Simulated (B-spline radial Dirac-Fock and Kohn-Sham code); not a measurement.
Z = 108 (hassium), transition energy 370 keV. The computed values come from a radial finite-basis atomic code: a Dirac-Hartree-Slater potential of the neutral atom with a Latter tail (no hole, which puts coefficients of high multipoles low close above an edge), finite nucleus with surface currents. Subshells that would emit electrons below 1 keV are left out.

**Question.** A pure transition shows α(K) = 0.0289, L1/L2 = 2.31 and L1/L3 = 6.03. What is its multipolarity?
A. E3
B. M4
C. M2
D. E4
E. E2
F. M1
G. E1
H. M3

**Answer.** G. For comparison, α(K), L1/L2, L1/L3 are E2 0.0785, 0.313, 1.50; E3 0.178, 0.215, 1.53; E4 0.349, 0.179, 1.46; M1 1.86, 5.17, 455; M2 3.61, 4.94, 15.7; M3 5.45, 3.82, 3.03; M4 8.25, 3.09, 1.24.
